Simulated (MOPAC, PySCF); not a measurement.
[W(Cl)5(CH3)], neutral singlet in the gas phase. 

Cartesian coordinates (Å):
```xyz
10

W     -0.1263    -0.0276     0.0598
Cl    -2.2514     0.0019     0.9792
Cl    -0.7174     0.5831    -2.1227
Cl    -0.3793    -2.3160    -0.0467
Cl     0.0645     2.1950     0.6829
Cl     2.0203    -0.2067    -0.9006
C      1.0849    -0.3294     1.8311
H      1.8356     0.4580     2.0174
H      1.5726    -1.3214     1.8288
H      0.3155    -0.2962     2.6385
```
Charge 0, multiplicity 1.

All levels are single points at this geometry (PBE-D3(BJ)/def2-SVP); Pople sets use spherical d functions. Orbital energies aren't observables, and empty levels follow the basis.

B3LYP/LANL2DZ in PySCF gives HOMO (eV) = -8.59.

Task: Estimate the HOMO (eV) from each of these levels: B3LYP-D3(BJ)/def2-TZVP in PySCF; PBE-D3(BJ)/def2-TZVP in PySCF; TPSSh-D3(BJ)/def2-TZVP in PySCF; B3LYP/6-311+G** (LANL2DZ on W) in PySCF; PM7 in MOPAC.

Result: 
```csv
level,HOMO (eV)
B3LYP-D3(BJ)/def2-TZVP in PySCF,-8.16
PBE-D3(BJ)/def2-TZVP in PySCF,-7.08
TPSSh-D3(BJ)/def2-TZVP in PySCF,-7.71
B3LYP/6-311+G** (LANL2DZ on W) in PySCF,-8.33
PM7 in MOPAC,-11.26
```
